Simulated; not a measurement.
Basis sets compared for Ru3C9Se2O9 (relaxed from a model of Ru3(CO)9Se2, whose bonding it doesn't keep). Charge 0, multiplicity 1. Geometry PBE-D4/def2-SVP. The program on 2 threads of AMD EPYC 7R13 on a shared host and a share (18 GiB) of an NVIDIA H100 80GB HBM3; times are rough, and most runs start from earlier orbitals.

Cartesian coordinates in Å:
```
Ru -1.102 -0.700 -0.450
C -2.115 -1.855 0.651
O -2.721 -2.573 1.330
C -1.029 -1.916 -1.896
O -0.971 -2.669 -2.775
C -2.550 0.345 -1.090
O -3.505 0.859 -1.508
Ru 1.469 -1.289 0.641
C 3.092 -0.612 1.311
O 4.084 -0.172 1.720
C 2.208 -2.604 -0.521
O 2.654 -3.401 -1.235
C 1.138 -2.558 2.022
O 0.931 -3.327 2.863
Ru -0.268 2.033 -0.149
C -1.652 2.986 0.763
O -2.480 3.563 1.329
C -0.573 2.941 -1.804
O -0.741 3.491 -2.808
C 1.147 3.109 0.427
O 2.038 3.754 0.790
Se 1.113 0.270 -1.327
Se -0.166 0.325 1.715
```

In the def2 sets Ru takes a core potential; there is no spin–orbit coupling. Single mean-field runs in def2-SVP, def2-TZVP are fitted with def2-universal-jkfit.

Binding counts from free atoms (Ru quintet, C triplet, O triplet, Se triplet) in the same basis, without a counterpoise term.

```json
{"level": "PBE-D4/def2-SVP", "functions": "409", "energy (Eh)": "-6105.3605", "HOMO (eV)": "-6.15", "LUMO (eV)": "-3.83", "binding per atom (eV)": "6.30", "wall time": "2.7 s"}
{"level": "PBE0-D4/def2-SVP", "functions": "409", "energy (Eh)": "-6105.2403", "HOMO (eV)": "-6.97", "LUMO (eV)": "-3.20", "binding per atom (eV)": "5.84", "wall time": "3.1 s"}
```

(1) Estimate the rows for PBE-D4/def2-TZVP, PBE0-D4/def2-TZVP (with forces).

Results:

(1) 
| level | functions | energy (Eh) | HOMO (eV) | LUMO (eV) | binding per atom (eV) | wall time |
| --- | --- | --- | --- | --- | --- | --- |
| PBE-D4/def2-TZVP | 774 | -6107.1975 | -6.30 | -3.98 | 6.21 | 4.2 s |
| PBE0-D4/def2-TZVP (with forces) | 774 | -6107.0813 | -7.06 | -3.29 | 5.76 | 6.5 s |
